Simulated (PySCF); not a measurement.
# Distorted geometries of [Lu(Cp)]2+

[Lu(Cp)]2+ (singlet in the valence; each metal's 4f electrons, 14 of them, lie in its core potential, out of spins and levels). PySCF 2.14.0, RKS BP86, Lu lcecp-1-SVP with ECP60, C def2-SVP, H def2-SVP; non-relativistic Hamiltonian with scalar-relativistic core potentials where named; density fitting; no spin-orbit coupling. Relaxed geometry:

```xyz
11

Lu    0.0000    0.0000   -0.5322
C     1.2234    0.0000    1.5970
C     0.3780    1.1635    1.5970
C    -0.9898    0.7191    1.5970
C    -0.9898   -0.7191    1.5970
C     0.3780   -1.1635    1.5970
H     2.3268    0.0000    1.6362
H     0.7190    2.2129    1.6362
H    -1.8824    1.3677    1.6362
H    -1.8824   -1.3676    1.6362
H     0.7190   -2.2129    1.6362
```

Order these distorted geometries by energy above the relaxed one, lowest first.
A.
```xyz
11

Lu    0.1528    0.0027   -0.5528
C     0.9502    0.1028    1.6051
C     0.4659    0.9125    1.5106
C    -0.8795    0.6784    1.5679
C    -1.3077   -0.6234    1.4446
C     0.3699   -1.1215    1.5552
H     2.3829    0.3694    1.7127
H     0.6982    2.1094    1.4740
H    -1.7326    1.3051    1.7788
H    -1.8582   -1.4505    1.6156
H     0.7580   -2.2850    1.9218
```
B.
```xyz
11

Lu    0.0275   -0.0348   -0.5897
C     1.2968    0.0452    1.6080
C     0.4641    1.1026    1.5549
C    -1.1382    0.7512    1.4285
C    -0.8462   -0.8473    1.6045
C     0.1553   -1.2246    1.6643
H     2.3526    0.0163    1.7368
H     0.7865    2.1752    1.7731
H    -1.9607    1.3507    1.6464
H    -1.7995   -1.2419    1.5550
H     0.6618   -2.0926    1.6517
```
C.
```xyz
11

Lu    0.0063   -0.0139   -0.3922
C     1.0612   -0.0204    1.5667
C     0.4463    1.0393    1.4786
C    -1.0673    0.6916    1.6741
C    -0.9683   -0.8394    1.5820
C     0.4079   -1.0337    1.6659
H     2.2811    0.0936    1.5244
H     0.6897    2.2002    1.5999
H    -1.8888    1.5416    1.6147
H    -1.8040   -1.2567    1.6179
H     0.8360   -2.4023    1.7014
```

C (6.08 eV), B (7.05 eV), A (16.83 eV).

Which forces (eV/Å) act in the one that lies 16.83 eV up?


```
Lu   -0.32  -1.00  -0.89
C    48.31 -62.70   8.57
C   -37.90  70.42  -6.43
C    -8.88   1.19  -0.19
C     8.96   0.63   0.31
C    -2.39  -6.97  -0.16
H    -3.18  -1.75  -0.33
H    -0.03  -2.30   0.18
H    -0.20   1.84  -0.22
H    -3.42  -2.65   0.47
H    -0.94   3.29  -1.32
```
Forces carry noise of the integration grid, about 0.01 to 0.03 eV/Å.

An lcecp potential fixes the number of 4f electrons, so in runs with it no electron can move into or out of that shell.

Cost: 4 timed runs behind this (inputs of 11 atoms) took 9.2 to 45 s of wall time each, on 2 threads of Arm Neoverse V2. The hosts were shared, so the times are rough.
